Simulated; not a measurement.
Reactions of `Cl[CH](Cl)[InH2]`.

Gas-phase electronic energies from the program, PBE0-D4/def2-TZVP geometries. CCSD(T)/CBS adds triple-zeta CCSD(T) − MP2 to the extrapolated MP2 energy (def2 sets, frozen cores). This one scheme is used for every species. Elements past krypton have def2 core potentials. For Ga, In, Se outer-core shells are correlated without core-valence functions, which leaves a few kJ/mol of doubt a bond. Scalar relativity is left out up to krypton. Each species was taken in one conformer, which may not be the lowest.

Task: Order these by ΔE at CCSD(T)/CBS, lowest first. (An estimate is asked.)
A. `Cl[CH](Cl)[InH2]` + `FC(F)F` → `FC(F)(F)C(Cl)Cl` + `[InH3]`
B. `Cl[CH](Cl)[InH2]` + `[NH2][GaH][OH]` → `[OH][GaH][NH][InH2]` + `ClCCl`
C. `Cl[CH](Cl)[InH2]` + NH₃ → `[NH2][InH2]` + `ClCCl`
D. `Cl[CH](Cl)[InH2]` + H–F → `FC(Cl)Cl` + `[InH3]`
E. `Cl[CH](Cl)[InH2]` + CH₃SH → `C[S][InH2]` + `ClCCl`
F. `Cl[CH](Cl)[InH2]` + `FC=[Se]` → `F[C](=[Se])[InH2]` + `ClCCl`

Result: E (-109.2 kJ/mol), B (-53.5 kJ/mol), C (-35.7 kJ/mol), F (-25.8 kJ/mol), A (+34.3 kJ/mol), D (+75.9 kJ/mol).

Largest T1 diagnostic: 0.018, for `F[C](=[Se])[InH2]`.

Wall times of runs on species here (2 to 9 atoms): PBE0-D4/def2-TZVP relaxation (15 runs), 0.76 s to 1.8 min each; PBE0-D4/def2-TZVP vibrational analysis (15 runs), 1.2 s to 3.7 min each. They ran on 2 to 4 threads of various AMD EPYC, Arm Neoverse and Intel Xeon processors (where recorded). Some hosts were shared, and the program was a development build.
